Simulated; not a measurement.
A set of 12 reactions (ligand exchange), with CCSD(T)/CBS values in kJ/mol:

```json
{"reaction": "`BSC(=N)[SiH3]` + `[OH][Al]([Cl])[Cl]` → `B[O][Al]([Cl])[Cl]` + `N=C([SiH3])S`", "ΔE": "-37.1"}
{"reaction": "`[SH][GaH2]` + `OCC(F)(F)F` → `FC(F)(F)C[O][GaH2]` + H₂S", "ΔE": "29.5"}
{"reaction": "`CC(N)([SiH3])S` + `[NH2][AlH2]` → `[AlH2][NH][SiH3]` + `CC(N)S`", "ΔE": "-54.2"}
{"reaction": "`B[O][GaH2]` + `[OH][AlH][CH2]S` → `B[O][AlH][CH2]S` + `[OH][GaH2]`", "ΔE": "-6.4"}
{"reaction": "`C#C[SiH2][SiH2]C` + HCl → `C[SiH2]Cl` + `C#C[SiH3]`", "ΔE": "-100.5"}
{"reaction": "`C=C=C[SiH2]C` + `BNC` → `BN(C)[SiH2]C` + `C=C=C`", "ΔE": "-24.9"}
{"reaction": "`C[O][GeH3]` + `CO[SiH2]N` → `CO[SiH2][NH][GeH3]` + CH₃OH", "ΔE": "13.1"}
{"reaction": "`[SiH3][O][In]([Cl])[O][SiH3]` + `[OH][In]([OH])[OH]` → `[OH][In]([OH])[O][SiH3]` + `[OH][In]([Cl])[O][SiH3]`", "ΔE": "-0.3"}
{"reaction": "`O[SiH2][SiH2][GeH3]` + `BO` → `BO[SiH2][GeH3]` + `O[SiH3]`", "ΔE": "-74.0"}
{"reaction": "`B[SiH](Br)N=C` + `C[NH][GeH3]` → `B[N](C)[GeH3]` + `C=N[SiH2]Br`", "ΔE": "-168.3"}
{"reaction": "`O[SiH2][GeH2][OH]` + `C=C[SiH2]N` → `C=C[SiH2]N[SiH2]O` + `[OH][GeH3]`", "ΔE": "-74.3"}
{"reaction": "`O[SiH2]N[Si](O)(F)F` + H₂S → `O[SiH2]S` + `N[Si](O)(F)F`", "ΔE": "6.7"}
```

Calculated with an electronic-structure code (gas phase, PBE0-D4/def2-TZVP geometries, no zero-point term in ΔE). CBS: MP2 limit from def2 TZ/QZ plus the TZ coupled-cluster correction, frozen cores. This one scheme is used for every species. DFT in def2-TZVPP. B3LYP here is the variant with VWN-RPA as its local correlation; programs differ in this. Elements past krypton have def2 core potentials. For Br, Ga, Ge, In outer-core shells are correlated without core-valence functions, which leaves a few kJ/mol of doubt a bond. Scalar relativity is left out up to krypton. Each species was taken in one conformer, which may not be the lowest. Close contacts that the SMILES don't draw, and that count in the energies: Br···B 2.40 Å in `B[SiH](Br)N=C`.

Give the mean, mean absolute and largest difference (level minus CCSD(T)/CBS, kJ/mol) for: PBE-D4, B3LYP-D4, ωB97M-V, B2PLYP, r2SCAN, PBE0, B3LYP, HF/def2-TZVPP, MP2/def2-TZVPP, CCSD/def2-TZVPP, SCS-MP2/def2-QZVPP, HF/CBS(def2), MP2/CBS(def2), CCSD/CBS(def2). (Best estimate.)

Computed: 
```tsv
level	mean	mean absolute	largest
PBE-D4	10.0	11.5	28.5
B3LYP-D4	1.4	3.1	-7.3
ωB97M-V	-0.1	1.9	-5.4
B2PLYP	-1.0	3.7	-7.4
r2SCAN	3.5	4.8	14.8
PBE0	6.1	7.9	17.3
B3LYP	0.4	5.3	-11.7
HF/def2-TZVPP	-10.3	12.9	-29.0
MP2/def2-TZVPP	-1.6	3.1	-8.0
CCSD/def2-TZVPP	-1.6	3.1	-6.9
SCS-MP2/def2-QZVPP	-4.0	4.9	-11.7
HF/CBS(def2)	-11.2	13.7	-30.8
MP2/CBS(def2)	-1.5	3.0	-8.6
CCSD/CBS(def2)	-1.5	1.9	-5.1
```

The largest T1 diagnostic in the set is 0.017, for `[OH][In]([OH])[OH]` (customary mark 0.02).

CCSD(T)/CBS is a level of theory with its own doubt, and the functionals carry their triple-zeta basis error, so these figures describe this set and don't rank the functionals.

Wall times of runs on species here (2 to 15 atoms): PBE-D4/def2-TZVPP single point (47 runs), 0.2 to 17 s each on 2 to 4 threads, plus one NVIDIA H100 GPU for 3 of the runs; B3LYP-D4/def2-TZVPP single point (47 runs), 0.25 to 25 s each on 2 to 4 threads, plus one NVIDIA H100 GPU for 3 of the runs; wB97M-V/def2-TZVPP single point (47 runs), 0.7 to 50 s each on 2 to 4 threads, plus one NVIDIA H100 GPU for 3 of the runs; MP2/def2-QZVPP single point (37 runs), 4 to 51 s each on 2 to 4 threads, plus one NVIDIA H100 GPU for 5 of the runs; PBE0-D4/def2-TZVP relaxation (47 runs), 0.6 s to 3.7 min each on 2 to 4 threads, plus one NVIDIA H100 GPU for 6 of the runs; PBE0-D4/def2-TZVP vibrational analysis (35 runs), 1.5 s to 5.3 min each on 2 to 4 threads, plus one NVIDIA H100 GPU for one of the runs. They ran on various AMD EPYC, Arm Neoverse and Intel Xeon processors (where recorded). Some hosts and some GPUs were shared with other jobs. The program was a development build.
